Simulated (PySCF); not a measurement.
Isomers of C3H6O2Si, one GFN2-xTB conformer each. Single-point energies are computed at PBE0/pcSseg-1 (PySCF, gas phase, no added dispersion term), electronic only.

```
            SMILES  GFN2-xTB relative energy (kcal/mol)
    O=C1CC[SiH2]O1                                 15.5
   C=C[SiH2]C(=O)O                                 85.0
    O=C[Si@H]1CCO1                                 72.9
 C=C1C[Si@@H](O)O1                                 25.8
    C1=CO[SiH2]CO1                                 40.7
    C[SiH](C=O)C=O                                114.9
O=C[C@H]1C[SiH2]O1                                 55.5
    CC1=CO[SiH2]O1                                  0.0
    C=C1CO[Si@H]1O                                 34.2
    C#C[Si@H](O)OC                                 44.2
```

Conformers: `[O:1]=[C:2]1[CH2:3][CH2:4][SiH2:5][O:6]1` with O1–C2–C3–C4 -164°, C2–C3–C4–Si5 -19°, C3–C4–Si5–O6 14°, C4–Si5–O6–C2 -6°; `[CH2:1]=[CH:2][SiH2:3][C:4](=[O:5])[OH:6]` with C1–C2–Si3–C4 175°, C2–Si3–C4–O5 10°, Si3–C4–O6–H -179°; `[O:1]=[CH:2][Si@H:3]1[CH2:4][CH2:5][O:6]1` with O1–C2–Si3–C4 125°; `[CH2:1]=[C:2]1[CH2:3][Si@@H:4]([OH:5])[O:6]1` with C3–Si4–O5–H 56°; `[CH:1]1=[CH:2][O:3][SiH2:4][CH2:5][O:6]1` with C1–C2–O3–Si4 7°, C2–O3–Si4–C5 -25°, O3–Si4–C5–O6 42°, Si4–C5–O6–C1 -42°; `[CH3:1][SiH:2]([CH:3]=[O:4])[CH:5]=[O:6]` with C1–Si2–C3–O4 141°, C1–Si2–C5–O6 32°; `[O:1]=[CH:2][C@H:3]1[CH2:4][SiH2:5][O:6]1` with O1–C2–C3–C4 93°; `[CH2:1]=[C:2]1[CH2:3][O:4][Si@H:5]1[OH:6]` with O4–Si5–O6–H 37°; `[CH:1]#[C:2][Si@H:3]([OH:4])[O:5][CH3:6]` with C2–Si3–O4–H -90°, C2–Si3–O5–C6 -57°.

**Question.** What does PBE0/pcSseg-1 give for the same structures?

**Answer.** 
| SMILES | PBE0/pcSseg-1 E (Eh) | PBE0/pcSseg-1 (kcal/mol) | GFN2-xTB (kcal/mol) | point group |
| --- | --- | --- | --- | --- |
| O=C1CC[SiH2]O1 | -557.45857 | 0.0 | 15.5 | C1 |
| C=C1C[Si@@H](O)O1 | -557.45032 | 5.2 | 25.8 | C1 |
| CC1=CO[SiH2]O1 | -557.44406 | 9.1 | 0.0 | Cs |
| C=C1CO[Si@H]1O | -557.43632 | 14.0 | 34.2 | C1 |
| C#C[Si@H](O)OC | -557.41590 | 26.8 | 44.2 | C1 |
| O=C[C@H]1C[SiH2]O1 | -557.39443 | 40.2 | 55.5 | C1 |
| C=C[SiH2]C(=O)O | -557.39231 | 41.6 | 85.0 | near Cs |
| C1=CO[SiH2]CO1 | -557.38955 | 43.3 | 40.7 | C1 |
| O=C[Si@H]1CCO1 | -557.38837 | 44.1 | 72.9 | C1 |
| C[SiH](C=O)C=O | -557.36624 | 57.9 | 114.9 | C1 |

GFN2-xTB puts CC1=CO[SiH2]O1 lowest instead; measured from each level's own lowest isomer, the values differ by up to 57.0 kcal/mol (C[SiH](C=O)C=O: 114.9 against 57.9). As drawn, the lowest has a C(=O)–O unit and an Si–O bond, which the highest lacks. Neighbours under 2.5 kcal/mol apart (O=C[C@H]1C[SiH2]O1 and C=C[SiH2]C(=O)O; C=C[SiH2]C(=O)O and C1=CO[SiH2]CO1; C1=CO[SiH2]CO1 and O=C[Si@H]1CCO1) can change places with a better method, another conformer or zero-point energy.

**Question.** Which frontier levels, dipoles and rotational constants go with these structures?

**Answer.** 
```tsv
SMILES	HOMO (eV, PBE0/pcSseg-1)	LUMO (eV)	dipole (D)	A, B, C (MHz)
O=C1CC[SiH2]O1	-7.83	-0.13	4.67	5558, 2679, 1904
C=C1C[Si@@H](O)O1	-6.70	0.77	1.83	8055, 1997, 1799
CC1=CO[SiH2]O1	-5.94	0.26	0.47	6776, 2561, 1924
C=C1CO[Si@H]1O	-7.73	-0.58	1.99	4866, 2552, 1865
C#C[Si@H](O)OC	-8.32	-0.12	2.06	3365, 2486, 1551
O=C[C@H]1C[SiH2]O1	-7.41	-1.11	3.28	8273, 1823, 1666
C=C[SiH2]C(=O)O	-7.83	-0.94	1.29	7096, 1520, 1275
C1=CO[SiH2]CO1	-6.10	0.17	1.10	4550, 3464, 2095
O=C[Si@H]1CCO1	-7.06	-2.00	2.81	7936, 1726, 1609
C[SiH](C=O)C=O	-6.88	-2.17	2.24	3614, 1987, 1500
```

Run times: 10 timed runs behind this (PBE0/pcSseg-1 NMR shielding; inputs of 12 atoms) took 14 to 32 s of wall time each (median 22 s), on one thread of Arm Neoverse N1 or Arm Neoverse V1. The hosts were shared with other jobs.
